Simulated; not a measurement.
`[SiH3]C[BH][AlH][SiH3]` + `[AlH2][SH]` → `[AlH2][S][AlH][SiH3]` + `BC[SiH3]` at 700 K and 1 bar (cleavage of the Al–B bond).

Isolated molecules relaxed with PBE0-D4/def2-TZVP; ΔE leaves out vibrations. CCSD(T)/CBS is the MP2 limit (def2-TZVPP, def2-QZVPP) plus CCSD(T) − MP2 in def2-TZVPP, frozen cores. This one scheme is used for every species. One conformer a species, not always the lowest. Close contacts that the SMILES don't draw, and that count in the energies: H···Al 2.01 Å in `[AlH2][S][AlH][SiH3]`.

```csv
species,CCSD(T)/CBS energy (Eh),H − E (kJ/mol),S (J/(mol·K))
`[SiH3]C[BH][AlH][SiH3]`,-888.98922,366.5,609.1
`[AlH2][SH]`,-641.61836,102.7,330.6
`[AlH2][S][AlH][SiH3]`,-1174.55075,214.8,501.6
`BC[SiH3]`,-356.11784,256.7,404.7
```

H − E and S are ideal-gas, rigid-rotor, harmonic terms from PBE0-D4/def2-TZVP, for one conformer and one mirror image of each species. 1 Eh = 2625.50 kJ/mol, R = 8.31446 J/(mol·K).

Problem. By hand: ΔE, ΔH, ΔS and ΔG.

Solution. ΔE = (-1174.55075) + (-356.11784) − (-888.98922) − (-641.61836) = -0.06101 Eh = -160.2 kJ/mol. Δ(H − E) = 214.8 + 256.7 − 366.5 − 102.7 = 2.3, so ΔH = -157.9 kJ/mol. ΔS = 501.6 + 404.7 − 609.1 − 330.6 = -33.4 J/(mol·K). ΔG = -157.9 − 700 × (-33.4)/1000 = -134.5 kJ/mol.

Problem. By hand: the equilibrium constant, and the temperature at which ΔG would vanish if ΔH and ΔS stayed fixed.

Solution. log₁₀ K = −ΔG/(RT ln 10) = 10.0. ΔG = 0 at ΔH/ΔS = 4728 K, far beyond where these terms or the molecules hold.

ΔH outweighs TΔS. A doubt of 5 kJ/mol in ΔE shifts log₁₀ K by 0.4 here. Other conformers and mirror images would add mixing entropy, several J/(mol·K) or more a flexible species. Modes under 60 cm⁻¹, often nearly free rotors, make the harmonic entropy too high. These are equilibria of isolated gas molecules and say nothing of rates. Largest T1 diagnostic: 0.013 (customary marks: 0.02 for closed shells, 0.045 for open ones).

Wall-clock times of runs on species here (5 to 15 atoms): PBE0-D4/def2-TZVPP single point (4 runs), 1.6 to 8.5 s each on 2 to 4 threads; CCSD(T)/def2-QZVPP single point, 59 s on 2 threads; PBE0-D4/def2-TZVP relaxation (4 runs), 9 s to 2.4 min each on 2 to 4 threads; CCSD(T)/def2-TZVPP single point (4 runs), 5.5 s to 10 min each on 2 to 4 threads. They ran on Arm Neoverse V1 or Intel Xeon Platinum 8488C (where recorded). Some hosts were shared with other jobs. The program was a development build.
